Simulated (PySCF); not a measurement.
# Removal energies of Cm⁸⁶⁺ from EOM-IP-GCCSD

Reference: closed-shell Cm⁸⁶⁺, [Ne]; one electron is removed. Calculated with PySCF 2.14, two-component X2C-1e with screened spin-orbit coupling, an uncontracted even-tempered set (16 s from 21 bohr⁻², ratio 2.6; 14 p from 27 bohr⁻², ratio 2.6; 6 d from 28 bohr⁻², ratio 2.8; 3 f from 570 bohr⁻², ratio 2.8); frozen 1s2; the 48 highest virtual spinors dropped; of the others 52 kept and the rest restored at second order. No Breit or QED terms. Binding energies in eV.

| level | Koopmans | second order | EOM-CCSD |
| --- | --- | --- | --- |
| 2s1/2 | 33395.3 | 33391.1 | 33391.1 |
| 2p1/2 | 32659.0 | 32655.0 | 32655.0 |
| 2p3/2 | 27778.6 | 27776.9 | 27776.9 |

For comparison, the ionisation energy of Cm⁸⁶⁺ is 27740 ± 240 eV (theoretical estimate listed by NIST; NIST Atomic Spectra Database, ionization energies).
